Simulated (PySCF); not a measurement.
In(NH2tBu)Cl3, C₄H₁₁Cl₃InN.
Geometry (PBE0-D3(BJ)/def2-SVP, Å), atoms numbered from 1 in this order:
```xyz
20
C4H11Cl3InN angstrom
In     1.1493   -0.2042   -2.4700
N      1.0017   -0.0893   -0.1960
C     -0.2639    0.0494    0.5819
C      0.0949    0.1110    2.0654
C     -0.9576    1.3327    0.1417
C     -1.1345   -1.1672    0.2927
H      1.4970   -0.9349    0.1004
H      1.6376    0.6782    0.0385
H      0.6233   -0.8022    2.3832
H     -0.8127    0.2031    2.6789
H      0.7381    0.9784    2.2844
H     -0.3235    2.2150    0.3224
H     -1.2037    1.3151   -0.9298
H     -1.8899    1.4652    0.7087
H     -1.3928   -1.2373   -0.7735
H     -0.6219   -2.1015    0.5719
H     -2.0653   -1.1065    0.8737
Cl     3.4908   -0.4693   -2.3299
Cl     0.3989    1.8932   -3.2151
Cl    -0.1034   -2.1149   -3.0299
```

The calculation used TDDFT wB97X-D/def2-SVPD, vertical, gas phase, core orbitals frozen in the response, def2 core potentials past Kr in PySCF 2.14.0, density-fitted response routines. Spin–orbit coupling is left out.

Question: Predict the UV-vis stick spectrum at this level.

Answer: 

```json
{"state": "S1", "E (eV)": "5.83", "ν̃ (cm⁻¹)": "47020", "f": "0.0001", "|μ| (D)": "0.06", "main configurations (H = HOMO, L = LUMO)": "H→L (87%)"}
{"state": "S2", "E (eV)": "5.96", "ν̃ (cm⁻¹)": "48070", "f": "0.0042", "|μ| (D)": "0.43", "main configurations (H = HOMO, L = LUMO)": "H-4→L (55%), H-2→L (35%)"}
{"state": "S3", "E (eV)": "5.99", "ν̃ (cm⁻¹)": "48310", "f": "0.029", "|μ| (D)": "1.13", "main configurations (H = HOMO, L = LUMO)": "H-1→L (59%), H-5→L (25%)"}
{"state": "S4", "E (eV)": "6.05", "ν̃ (cm⁻¹)": "48830", "f": "0.062", "|μ| (D)": "1.64", "main configurations (H = HOMO, L = LUMO)": "H-5→L (67%), H-1→L (22%)"}
{"state": "S5", "E (eV)": "6.09", "ν̃ (cm⁻¹)": "49100", "f": "0.082", "|μ| (D)": "1.89", "main configurations (H = HOMO, L = LUMO)": "H-2→L (47%), H-4→L (34%)"}
{"state": "S6", "E (eV)": "6.13", "ν̃ (cm⁻¹)": "49440", "f": "0.094", "|μ| (D)": "2.01", "main configurations (H = HOMO, L = LUMO)": "H-3→L (81%)"}
{"state": "S7", "E (eV)": "7.53", "ν̃ (cm⁻¹)": "60760", "f": "0.191", "|μ| (D)": "2.59", "main configurations (H = HOMO, L = LUMO)": "H-6→L (79%)"}
{"state": "S8", "E (eV)": "7.60", "ν̃ (cm⁻¹)": "61270", "f": "0.208", "|μ| (D)": "2.69", "main configurations (H = HOMO, L = LUMO)": "H-7→L (78%)"}
{"state": "S9", "E (eV)": "7.80", "ν̃ (cm⁻¹)": "62920", "f": "0.091", "|μ| (D)": "1.75", "main configurations (H = HOMO, L = LUMO)": "H-8→L (77%)"}
{"state": "S10", "E (eV)": "8.10", "ν̃ (cm⁻¹)": "65290", "f": "0.0086", "|μ| (D)": "0.53", "main configurations (H = HOMO, L = LUMO)": "H→L+1 (60%), H→L+4 (11%), H→L+5 (9%)"}
```

Triplets (Tamm–Dancoff): T1 5.51 eV, H→L (75%), H-2→L (15%); T2 5.55 eV, H-1→L (76%); T3 5.57 eV, H-2→L (74%), H→L (14%); T4 5.68 eV, H-4→L (72%), H-3→L (11%).

The lowest singlet lies at 5.83 eV (213 nm, ultraviolet) and is dark (f under 0.0005); its leading configuration is HOMO→LUMO (87%). The most intense listed level is S8 at 7.60 eV (163 nm, f = 0.208), 1.77 eV above S1. Löwdin shares by element: HOMO chlorine 98%; LUMO chlorine 52%, indium 37%. The listed states span 2.27 eV, and the widest gap between neighbours is 1.40 eV (S6 to S7). Weighted by f, the mean energy of these states is 7.08 eV. No computed singlet lies in the visible range (380 to 750 nm); the lowest, at 213 nm, stands 2.57 eV above its violet end (3.26 eV). Singlets were solved by full linear response, triplets in the Tamm–Dancoff approximation.

The TDDFT wB97X-D/def2-SVPD run behind this (20 atoms in its input) took 6.2 min of wall time on one thread of Intel Xeon at 2.5 GHz, with a peak memory of 1.7 GiB. The host was shared, so the time is rough.
